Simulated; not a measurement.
Results of a calculation; reference values are marked as such.
Species: No XXXV. Configuration: [Xe] 4f14 (the NIST ground configuration).

Level of theory: scalar-relativistic Kohn-Sham, PBE, spin-polarised, spherical densities, finite nucleus; Fermi nuclear charge, rms radius 5.9 fm (estimated from 0.836 A^(1/3) + 0.57 fm) (a radial shooting solver on a logarithmic mesh with Libxc functionals).

Energy parts (hartree):
| part | energy |
|---|---|
| total | -36019.1436 |
| kinetic | 44633.6235 |
| electron-nucleus | -90480.6539 |
| Hartree | 10354.6852 |
| exchange-correlation | -526.7984 |

Orbitals (lengths in bohr, moments of r in powers of bohr; <r^-3> diverges for s and p1/2; r(90%) holds 90 % of the orbital's charge):
\begin{tabular}{lrrrrrr}
orbital & occ. & eigenvalue (hartree) & r(90%) & <r^2> & <1/r> & <r^-3> \\ \hline
1s & 2 & -5549.933 & 0.0218 & 0.0001927 & 149.8 & - \\
2s & 2 & -1113.355 & 0.0765 & 0.002837 & 35.40 & - \\
2p & 6 & -894.4649 & 0.0770 & 0.002705 & 27.63 & 74730 \\
3s & 2 & -318.7436 & 0.185 & 0.01820 & 12.90 & - \\
3p & 6 & -259.2956 & 0.199 & 0.02045 & 10.77 & 18960 \\
3d & 10 & -215.9093 & 0.188 & 0.01719 & 9.850 & 1894 \\
4s & 2 & -113.1097 & 0.383 & 0.08129 & 5.698 & - \\
4p & 6 & -93.58056 & 0.422 & 0.09732 & 4.868 & 5366 \\
4d & 10 & -76.92199 & 0.442 & 0.1038 & 4.405 & 503.1 \\
4f & 14 & -60.47412 & 0.436 & 0.09459 & 4.083 & 118.6 \\
5s & 2 & -52.52694 & 0.717 & 0.2946 & 2.824 & - \\
5p & 6 & -45.41043 & 0.790 & 0.3564 & 2.477 & 1750 \\
\end{tabular}

The highest occupied level is 5p at -1235.7 eV. Summed over all electrons, <r^2> = 6.189 bohr^2, which gives a Langevin (diamagnetic) susceptibility term of -4.9 x 10^-6 cm^3/mol.

The run behind this took 0.26 s (wall time) on one thread (processor not recorded).
